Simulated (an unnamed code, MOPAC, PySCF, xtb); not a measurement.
Complex: H2O (SMILES O) (first 3 atoms) with CHF3 (SMILES FC(F)F); geometry from B3LYP-D3(BJ)/def2-TZVP.
(charge 0, multiplicity 1):
| atom | x (Å) | y (Å) | z (Å) |
|---|---|---|---|
| O | 0.2083 | -0.0571 | 0.0333 |
| H | 0.3308 | 0.7735 | -0.4386 |
| H | 0.6940 | -0.7178 | -0.4716 |
| F | 0.6161 | 1.1412 | 3.6673 |
| C | 0.2246 | -0.0891 | 3.2898 |
| F | -0.8986 | -0.3928 | 3.9617 |
| F | 1.1799 | -0.9607 | 3.6601 |
| H | 0.0644 | -0.1280 | 2.2133 |

Monomers are frozen at their geometry in the pair; levels with a basis set take the counterpoise correction. Rows marked so take none.

Frozen-core correlation. CBS: X⁻³ extrapolation of the correlation energy, Hartree–Fock from the larger set. Rows in 6-31G* carry no dispersion term and start afresh at each structure (6-31G* with six Cartesian d functions). The state that PM7 reach isn't checked; PM7 holds dispersion and hydrogen-bond terms.

Codes used: unnamed code (Gaussian orbitals); MOPAC for PM7 (differences of heats of formation); PySCF for 6-31G* rows, the dispersion terms; xtb for the GFN methods. Each number belongs to the level named beside it.

```csv
level,interaction energy (meV)
GFN-FF,-184.7
PM7,-161.7
SVWN5/def2-TZVPPD,-215.5
PBE-D4/def2-TZVPPD,(withheld)
BP86/6-31G* (no counterpoise),-161.2
B3LYP-D3(BJ)/def2-TZVPPD,-153.6
PBE0-D3(BJ)/def2-TZVPPD,-157.8
BHLYP-D3(BJ)/def2-TZVPPD,(withheld)
"MP2/CBS(aug-cc-pVTZ, aug-cc-pVQZ) + ΔCCSD(T)/aug-cc-pVDZ",-155.9
```

Question: Some entries are withheld; supply them.

Answer: 
- PBE-D4/def2-TZVPPD, interaction energy (meV): -150.0
- BHLYP-D3(BJ)/def2-TZVPPD, interaction energy (meV): -174.7

The unnamed code is a first-principles code.
